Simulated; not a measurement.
Results at the PBE0-D4/def2-TZVP geometry: LUMO energy (B3LYP/def2-TZVPP) -2.44 eV; size of the dipole moment (B3LYP/def2-TZVPP) 1.11 D; LUMO energy (ωB97M-V/def2-TZVPP) -0.64 eV.

Each molecule was computed in one conformer, which needn't be the lowest.

(1) Which molecule gave them?
A. `C=N[SiH]1[CH2][Al]1[OH]`
B. `F[SiH]1C=C[SiH2]1`
C. `OC1=NC[SiH]1[AlH2]`
D. `N=C(N)[SiH2]N`

Results:

(1) C. The others give `C=N[SiH]1[CH2][Al]1[OH]`: -1.54, 1.40, 0.47; `N=C(N)[SiH2]N`: -0.30, 2.61, 1.63; `F[SiH]1C=C[SiH2]1`: -1.26, 1.66, 1.04.

B3LYP here is the variant with VWN-RPA as its local correlation; programs differ in this.

Wall times of runs on species here: PBE0-D4/def2-TZVP relaxation (4 runs), 28 to 65 s each. They ran on 4 threads of various Arm Neoverse and Intel Xeon processors. Shared hosts; development build.
